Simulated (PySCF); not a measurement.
CH3, charge +1, singlet, at a GFN2-xTB geometry (a state made from the parent by changing its charge); BLYP/6-31+G*, TDA in PySCF.

This input is right and runs as meant.

The PySCF input:
```python
from pyscf import gto, scf, dft, tdscf

mol = gto.M(
    atom='''
C     0.000000    0.000000    0.000000
H    -0.029199    1.102235   -0.007533
H     0.969176   -0.525803    0.007720
H    -0.939977   -0.576432   -0.000187
''',
    basis='6-31+g*',
    charge=1,
    spin=0,
    verbose=4,
)

mf = dft.RKS(mol)
mf.xc = 'blyp'
mf.kernel()
td = mf.TDA()
td.nstates = 5
td.kernel()
td.analyze()
```

It converges to -39.45247 Eh.

Edit:
```diff
 td = mf.TDA()
-td.nstates = 5
+td.nstate = 5
 td.kernel()
```

Q: What does the program do after this edit?

A: td.nstate is no attribute, so the default of three states ran. The run ends without an error and gives excitation energies of 5.89, 5.89, 14.96 eV, where the correct input gives 5.89, 5.89, 14.02, 14.02, 14.96 eV. These three are not the lowest three: the iterative solver missed the degenerate pair at 14.02 eV and returned a higher state as its third root.

Edit:
```diff
 td.nstates = 5
+td.analyze()
 td.kernel()
-td.analyze()
```

Q: What does the program do after this edit?

A: td.analyze() was called ahead of td.kernel(). The run stops with an error: `TypeError: unsupported operand type(s) for *: 'NoneType' and 'float'`.

Edit:
```diff
 ''',
-    basis='6-31+g*',
+    basis='sto-3g',
     charge=1,
```

Q: Predict the outcome of the edited job.

A: A minimal basis was used for excited states. The run ends without an error and gives excitation energies of 6.35, 6.35, 16.09, 19.60, 19.60 eV, where the correct input gives 5.89, 5.89, 14.02, 14.02, 14.96 eV.
